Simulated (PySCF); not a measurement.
Spectra and structures to be paired. Method: TDDFT PBE0/def2-SVPD, vertical, gas phase, core orbitals frozen in the response (PySCF 2.14.0, density-fitted response routines). Geometries: PBE0-D3(BJ)/def2-SVP; one conformer of each isolated species. Triplets are in the Tamm–Dancoff approximation. Relativistic effects are left out although some hold elements past zinc.

A. `Cc1cc(C)cc(F)c1`
B. `C[S][GeH2][Se][GeH3]`
C. `C1CC[Se]CC1`
D. `F/C=C(\F)C(F)(F)F`

Lowest singlet levels (six at most, fewer where fewer were computed) with oscillator strengths:

1. 257 nm (f 0.004); 249 nm (f 0.017); 243 nm (f 0.023); 228 nm (f 0.009); 212 nm (f 0.020); 208 nm (f 0.005); T1 4.44 eV
2. 177 nm (f 0.013); 164 nm (f 0.377); 149 nm (f 0.010); 144 nm (f 0.001); 141 nm (f 0.004); 133 nm (f 0.006); T1 4.29 eV
3. 270 nm (f 0.000); 230 nm (f 0.015); 224 nm (f 0.033); 210 nm (f 0.019); 199 nm (f 0.003); 193 nm (f 0.021); T1 4.14 eV
4. 236 nm (f 0.010); 210 nm (f 0.015); 186 nm (f 0.001); 185 nm (f 0.444); 184 nm (f 0.697); 183 nm (f 0.002)

**Question.** Which spectrum belongs to which structure?

**Answer.** 1 = B, 2 = D, 3 = C, 4 = A.
- A: S1 at 5.25 eV, HOMO→LUMO (62%), HOMO-1→LUMO+1 (37%); Löwdin shares by element: HOMO carbon 65% or more (atoms not listed hold the other 35%); LUMO carbon 68% or more (atoms not listed hold the other 32%); HOMO -6.97 and LUMO -0.40 eV.
- B: S1 at 4.82 eV, HOMO→LUMO (78%), HOMO-1→LUMO (19%); Löwdin shares by element: HOMO selenium 54%, sulfur 25%, germanium 11%; LUMO selenium 35%, germanium 27%, sulfur 19% (atoms not listed hold the other 19%); HOMO -6.90 and LUMO -0.78 eV.
- C: S1 at 4.59 eV, HOMO→LUMO (96%); Löwdin shares by element: HOMO selenium 72%, carbon 18% or more; LUMO selenium 66%, carbon 17% or more (atoms not listed hold the other 17%); HOMO -5.89 and LUMO 0.23 eV; point group C2, 1 of its 6 listed states under f = 0.0005.
- D: S1 at 7.00 eV, HOMO→LUMO+1 (94%); Löwdin shares by element: HOMO carbon 62% or more, fluorine 29% or more; LUMO carbon 63% or more, fluorine 17% or more (atoms not listed hold the other 20%); HOMO -8.47 and LUMO -0.78 eV; point group Cs.

Timing: 4 timed runs behind this (TDDFT PBE0/def2-SVPD; inputs of 9 to 18 atoms) needed 44 s to 2.5 min of wall time each, on one thread of Arm Neoverse V1 (where recorded). Some hosts were shared, so the times are rough.
